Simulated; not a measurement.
H3Si, charge +1, singlet, at a GFN2-xTB geometry (a state made from the parent by changing its charge).

The input:
Input:
```yaml
crystal:
  periodic: [false, false, false]
  atoms:
    - {symbol: Si, position_ang: [-0.00000000, 0.00000000, 0.00000000]}
    - {symbol: H, position_ang: [-0.62465416, 1.32501273, -0.00175115]}
    - {symbol: H, position_ang: [1.45896702, -0.12200863, -0.04882359]}
    - {symbol: H, position_ang: [-0.83431286, -1.20300410, 0.05057475]}
basis:
  gaussian:
    orbitals: def2-SVP
hamiltonian:
  xc: cam_b3lyp
total_charge: 1
```

Task: Give the number of basis functions at the level CAM-B3LYP/def2-SVP.

Result: 33

Task: Estimate the total energy that CAM-B3LYP/def2-SVP returns for this input.

Result: -290.834302 Ha
